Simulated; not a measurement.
`[SiH3][CH2][AlH][Cl]`, relaxed with RKS PBE0-D4/def2-TZVP in the Gaussian-basis code of the program from a PBE-D4/def2-SVP geometry. The force threshold is 0.005 eV/Å; the program also tests the step.

Charge 0, multiplicity 1.

Start:

```xyz
10

Si    0.708   -0.723    1.086
C     0.429    0.670   -0.163
Al   -1.256    0.531   -1.137
Cl   -1.295   -0.593   -2.938
H     0.776   -2.050    0.378
H     1.980   -0.538    1.873
H    -0.439   -0.782    2.064
H     0.446    1.636    0.387
H     1.277    0.664   -0.882
H    -2.628    1.187   -0.668
```

Task: By how much does the energy fall, and how many steps does the optimiser take? (Best estimate.)

Result: Computed: 2.94 kJ/mol, in 13 steps, 1 of them rejected.

Task: Which bonds change most? (Estimate.)

Result: Computed: Si1–C2 from 1.892 to 1.869 Å; Al3–Cl4 from 2.123 to 2.101 Å; Si1–H6 from 1.506 to 1.488 Å; Si1–H5 from 1.506 to 1.488 Å.

Task: Give the relaxed structure. (An estimate is asked.)

Result: Computed: 
```xyz
10

Si    0.708   -0.725    1.060
C     0.417    0.673   -0.146
Al   -1.248    0.539   -1.121
Cl   -1.296   -0.685   -2.829
H     0.805   -2.019    0.332
H     1.953   -0.534    1.853
H    -0.433   -0.822    2.014
H     0.429    1.617    0.411
H     1.251    0.685   -0.856
H    -2.586    1.271   -0.718
```

Wall-clock times of runs on this molecule (10 atoms): PBE0-D4/def2-SVP single point, 2.9 s; PBE0-D4/def2-TZVP relaxation, 1.9 min; PBE0-D4/def2-TZVP vibrational analysis, 5.2 min. They ran on 2 threads of Intel Xeon Platinum 8259CL. The hosts were shared, so the times are rough. The program was a development build.
